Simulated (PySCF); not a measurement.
C$_{2}$H$_{7}$OSi, charge -1, singlet, geometry from GFN2-xTB (a state made from the parent by changing its charge). Base run: HF/6-31G (PySCF).

PySCF was given this input:
```python
from pyscf import gto, scf

mol = gto.Mole()
mol.atom = '''
    C    -1.36098681   -1.08038058   -0.11998823
    Si   -0.04122075    0.31730496   -0.21530201
    C     1.61379526   -0.65273001   -0.05926929
    O    -0.22950357    1.48807850    0.76327942
    H    -1.20209821   -1.87808301   -0.84468734
    H    -1.38046650   -1.53667925    0.86893250
    H    -2.35273664   -0.66784443   -0.30067988
    H    -0.06055976    0.66044303   -1.68459379
    H     1.72141879   -1.09075650    0.93224576
    H     2.45565190    0.02340287   -0.20253480
    H     1.71505877   -1.45871655   -0.78514461
'''
mol.basis = '6-31g'
mol.charge = -1
mol.verbose = 4
mol.build()

mf = scf.RHF(mol)
mf.kernel()
mf.analyze()
```

Each row names what was changed in the base input (with any setting that the change needs).

| change | ΔE vs base (mEh) | fitting functions |
|---|---|---|
| base | 0.000 | - |
| auxbasis = def2-universal-jfit | ___ | 275 |
| auxbasis = def2-svp-ri | 237.4 | 304 |
| auxbasis = cc-pvtz-jkfit | 0.047 | 568 |
| only_dfj = on; auxbasis = def2-universal-jfit | ___ | 275 |
| auxbasis = def2-universal-jkfit | 0.065 | 481 |
| auxbasis = cc-pvdz-jkfit | 0.099 | 483 |
| auxbasis = default (with mf = mf.density_fit()) | 0.099 | 483 |
| auxbasis = def2-tzvp-ri | ___ | ___ |
| auxbasis = cc-pvtz-ri | 2.842 | 575 |

### Question
Fill in the missing entries.

### Answer

- auxbasis = def2-universal-jfit, ΔE vs base (mEh): 1634.2
- only_dfj = on; auxbasis = def2-universal-jfit, ΔE vs base (mEh): -0.154
- auxbasis = def2-tzvp-ri, ΔE vs base (mEh): -2.433
- auxbasis = def2-tzvp-ri, fitting functions: 446

A fitting set is made for a task (jfit for Coulomb, jkfit for Coulomb and exchange, ri for correlation) and for a family of orbital bases.
